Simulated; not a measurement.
Reactions of `N[SiH2][SiH](O)O`.

Gas-phase electronic energies from the program, PBE0-D4/def2-TZVP geometries. CCSD(T)/CBS is the MP2 limit (def2-TZVPP, def2-QZVPP) plus CCSD(T) − MP2 in def2-TZVPP, frozen cores. This one scheme is used for every species. DFT in def2-TZVPP. B3LYP here is the variant with VWN-RPA as its local correlation; programs differ in this. No spin–orbit coupling; open shells (•) take unrestricted orbitals. def2 core potentials past Kr. For In outer-core shells are correlated without core-valence functions, which leaves a few kJ/mol of doubt a bond. Each species was taken in one conformer, which may not be the lowest. Close contacts that the SMILES don't draw, and that count in the energies: In···N 2.39 Å in `N[SiH2][NH][InH2]`.

| reaction | B3LYP-D4 (kJ/mol) | ωB97X-V (kJ/mol) | HF/CBS(def2) (kJ/mol) |
| --- | --- | --- | --- |
| `N[SiH2][SiH](O)O` + `CS[SiH](N)F` → `N[SiH2]S[SiH](N)F` + `C[SiH](O)O` | -150 | -151 | -154 |
| `N[SiH2][SiH](O)O` → `N[SiH2]`• + `O[SiH]O`• | 310 | 334 | 238 |
| `N[SiH2][SiH](O)O` → `O[SiH](O)N[SiH3]` | -96 | -96 | -119 |
| `N[SiH2][SiH](O)O` + `CBCl` → `N[SiH2]CBCl` + `O[SiH2]O` | -25 | -26 | -35 |
| `N[SiH2][SiH](O)O` + H₂O → `O[SiH2][SiH](O)O` + NH₃ | -40 | -40 | -45 |
| `N[SiH2][SiH](O)O` + `C[SiH2]O` → `C[SiH2]O[SiH2]N` + `O[SiH2]O` | -143 | -141 | -176 |
| `N[SiH2][SiH](O)O` + H₂ → `O[SiH](O)[SiH3]` + NH₃ | 20 | 18 | 6 |
| `N[SiH2][SiH](O)O` + HCl → `O[SiH](O)[SiH2]Cl` + NH₃ | -54 | -54 | -55 |
| `N[SiH2][SiH](O)O` + `[NH2][InH2]` → `N[SiH2][NH][InH2]` + `O[SiH2]O` | -98 | -104 | -119 |

(1) Give the CCSD(T)/CBS values in the same order. (Best estimate.)

Largest T1 diagnostic: 0.016, for `[NH2][InH2]`.

Results:

(1) Computed: -157, 333, -101, -32, -38, -146, 19, -55, -118 kJ/mol.

Wall-clock times of runs on species here (2 to 14 atoms): PBE0-D4/def2-TZVPP single point (21 runs), 0.05 to 7.5 s each on 2 to 4 threads, plus one NVIDIA H100 GPU for one of the runs; PBE0-D4/def2-TZVP vibrational analysis (15 runs), 0.15 s to 4.5 min each on 2 to 4 threads, plus one NVIDIA H100 GPU for one of the runs. They ran on various AMD EPYC, Arm Neoverse and Intel Xeon processors (where recorded). Some hosts and some GPUs were shared with other jobs. The program was a development build.
